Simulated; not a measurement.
Results of a calculation; reference values are marked as such.
H I, 1 electrons, occupied as 2s1 (not the ground configuration).

Code: a radial shooting solver on a logarithmic mesh with Libxc functionals. Model: non-relativistic Kohn-Sham, r2SCAN, spin-polarised, spherical densities, point nucleus; open shells are filled with parallel spins first; meta-GGA in the generalised Kohn-Sham scheme.

Energy parts (hartree):
part                    energy
total                 -0.12929
kinetic                0.12929
electron-nucleus      -0.25427
Hartree                0.07838
exchange-correlation  -0.08269

Orbitals (lengths in bohr, moments of r in powers of bohr; <r^-3> diverges for s and p1/2):
orbital,occ.,eigenvalue (hartree),<r^-3>,<1/r>,<r>
1s up,0,-0.36681,-,1.225,1.264
2s up,1,-0.07909,-,0.2543,5.749
2p up,0,-0.05332,0.01318,0.1887,6.171

The highest occupied level is 2s up at -2.152 eV. The configuration is held as typed, so some empty levels lie below it. The spin density at the nucleus is 0.04138 e/bohr^3 (2s 0.04138), a Fermi contact field of 2.17 T. Spin moment in Bohr magnetons: 1.

Time and hardware: the calculation behind this took 0.05 s of wall time on one thread (processor not recorded).
